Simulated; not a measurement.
Pa3+, 88 electrons, occupied as [Rn] 5f1 7f1 (not the ground configuration).

All-electron calculation, scalar-relativistic Kohn-Sham, LDA (Slater exchange, Perdew-Wang correlation), spin-polarised, spherical densities, point nucleus; open shells are filled with parallel spins first (spin-orbit coupling, left out, can overturn this in heavy ions). Program: a radial shooting solver on a logarithmic mesh with Libxc functionals.

Energy parts (Ry):
part                        energy
total                  -54380.1617
kinetic                 63730.3781
electron-nucleus      -137285.1352
Hartree                 20070.5956
exchange-correlation     -896.0003

Orbitals (lengths in bohr, moments of r in powers of bohr):
| orbital | occ. | eigenvalue (Ry) | <r^2> |
|---|---|---|---|
| 1s down | 1 | -8305.662 | 0.0002697 |
| 1s up | 1 | -8305.662 | 0.0002697 |
| 2s up | 1 | -1548.568 | 0.004038 |
| 2s down | 1 | -1548.568 | 0.004038 |
| 2p up | 3 | -1291.428 | 0.003593 |
| 2p down | 3 | -1291.427 | 0.003593 |
| 3s up | 1 | -391.3317 | 0.02587 |
| 3s down | 1 | -391.3250 | 0.02587 |
| 3p up | 3 | -319.7951 | 0.02765 |
| 3p down | 3 | -319.7882 | 0.02765 |
| 3d up | 5 | -256.7902 | 0.02300 |
| 3d down | 5 | -256.7847 | 0.02300 |
| 4s up | 1 | -100.7759 | 0.1199 |
| 4s down | 1 | -100.7708 | 0.1199 |
| 4p up | 3 | -77.40431 | 0.1398 |
| 4p down | 3 | -77.39961 | 0.1398 |
| 4d up | 5 | -53.58123 | 0.1528 |
| 4d down | 5 | -53.57612 | 0.1528 |
| 4f up | 7 | -28.18361 | 0.1539 |
| 4f down | 7 | -28.17636 | 0.1538 |
| 5s up | 1 | -24.17368 | 0.5185 |
| 5s down | 1 | -24.14941 | 0.5180 |
| 5p up | 3 | -16.97431 | 0.6602 |
| 5p down | 3 | -16.94283 | 0.6594 |
| 5d up | 5 | -9.33130 | 0.9259 |
| 5d down | 5 | -9.29202 | 0.9248 |
| 6s up | 1 | -5.72128 | 2.424 |
| 6s down | 1 | -5.67917 | 2.430 |
| 6p up | 3 | -3.89699 | 3.490 |
| 6p down | 3 | -3.86154 | 3.501 |
| 5f up | 1 | -2.52504 | 2.290 |
| 5f down | 0 | -2.48267 | 2.304 |
| 7f up | 1 | -0.57097 | 71.79 |
| 7f down | 0 | -0.54034 | 74.69 |

The highest occupied level is 7f up at -7.768 eV. The configuration is held as typed, so some empty levels lie below it. Spin moment in Bohr magnetons: 2. The density falls to 0.001 e/bohr^3 at r = 3.65 bohr. Summed over all electrons, <r^2> = 119.4 bohr^2, which gives a Langevin (diamagnetic) susceptibility term of -94.6 x 10^-6 cm^3/mol.

Time and hardware: the calculation behind this took 0.49 s of wall time on one thread (processor not recorded).
